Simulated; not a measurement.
Saddle point of CH₁₃FSi₄, singlet (CH₁₂Si₄ ([CH3][Si]([SiH3])([SiH3])[SiH3]) + HF → CH₉FSi₃ ([CH3][Si]([F])([SiH3])[SiH3]) + SiH₄; bonds formed: Si1–F7, Si2–H6; bonds broken: Si1–Si2, H6–F7), PBE0-D4/def2-TZVP structure:

```xyz
19
angstrom
Si -0.1549 -0.4192 0.0557
Si 2.2723 0.5013 -0.2824
Si -0.6773 1.7830 -0.7042
Si -1.3292 -0.3725 2.0818
C -0.7085 -1.5403 -1.3351
H 1.5329 -0.9182 0.4691
F 0.9293 -1.8992 0.8909
H 2.2102 0.5667 -1.7630
H 2.0845 1.8411 0.3269
H 3.6164 -0.0166 0.1138
H -2.1135 1.6963 -1.1077
H 0.0920 2.3159 -1.8634
H -0.5753 2.7601 0.4144
H -2.5326 0.4944 1.9468
H -1.7484 -1.7331 2.5064
H -0.4442 0.2194 3.1204
H -1.6623 -1.1884 -1.7348
H 0.0215 -1.5235 -2.1485
H -0.8129 -2.5675 -0.9872
```

Energies are electronic, without zero-point energy. Barriers and step energies count from the start structure reached by relaxing down the imaginary mode; all methods use the PBE0-D4 structures, on which another method's saddle can fall below an end. Basis: def2-TZVPP, with def2-QZVPP for the basis limit; cores frozen in the correlated methods. B3LYP uses VWN-RPA correlation. Extrapolation: Hartree–Fock as exp(−7.88 √X), correlation as X^−2.97.

```json
{"method": "SPW92", "barrier (eV)": "?", "step energy (eV)": "-0.840"}
{"method": "PBE-D4", "barrier (eV)": "1.470", "step energy (eV)": "-0.850"}
{"method": "BLYP-D4", "barrier (eV)": "?", "step energy (eV)": "-1.117"}
{"method": "r2SCAN-D4", "barrier (eV)": "1.585", "step energy (eV)": "-1.068"}
{"method": "B97M-V", "barrier (eV)": "?", "step energy (eV)": "-1.121"}
{"method": "PBE0-D4", "barrier (eV)": "1.731", "step energy (eV)": "-0.907"}
{"method": "B3LYP-D4", "barrier (eV)": "1.788", "step energy (eV)": "-1.151"}
{"method": "r2SCAN0-D4", "barrier (eV)": "1.786", "step energy (eV)": "-1.069"}
{"method": "BHLYP-D4", "barrier (eV)": "2.056", "step energy (eV)": "-1.244"}
{"method": "CAM-B3LYP-D4", "barrier (eV)": "1.828", "step energy (eV)": "-1.253"}
{"method": "wB97X-V", "barrier (eV)": "1.832", "step energy (eV)": "-1.151"}
{"method": "wB97M-V", "barrier (eV)": "1.735", "step energy (eV)": "-1.165"}
{"method": "B2PLYP", "barrier (eV)": "1.876", "step energy (eV)": "-1.190"}
{"method": "PBE-QIDH", "barrier (eV)": "1.892", "step energy (eV)": "-1.008"}
{"method": "RPA on PBE", "barrier (eV)": "1.888", "step energy (eV)": "-1.146"}
{"method": "HF", "barrier (eV)": "2.678", "step energy (eV)": "-1.529"}
{"method": "MP2", "barrier (eV)": "1.892", "step energy (eV)": "-1.070"}
{"method": "CCSD", "barrier (eV)": "2.094", "step energy (eV)": "-1.156"}
{"method": "CCSD(T)", "barrier (eV)": "1.950", "step energy (eV)": "-1.086"}
```

(1) Fill in the withheld barriers. (To be estimated.)

The T1 diagnostic stays at or below 0.015.

Results:

(1) Computed: B97M-V 1.740; BLYP-D4 1.591; SPW92 1.158 eV. Each is the energy of the saddle less that of the start structure, by the same method.

For comparison, the barrier by CCSD(T) at an estimated basis limit (MP2 extrapolated from triple and quadruple zeta, plus CCSD(T) − MP2 in triple zeta) is 1.893 eV.

Labels in which every atom is bracketed show which atoms are joined, not bond orders.

For scale, one of the runs: CCSD(T)/def2-TZVPP, 412 basis functions, launched by `dft run in.yaml --threads 4 --pin off --events-out ev --progress --plain --max-ram 66560MiB --backend cuda --devices 0, --max-vram 37GiB`. Hardware: 4 CPU threads of an AMD EPYC 7R13 and a share of one NVIDIA H100, shared host. Wall time 21 s; peak host memory 1 GiB.
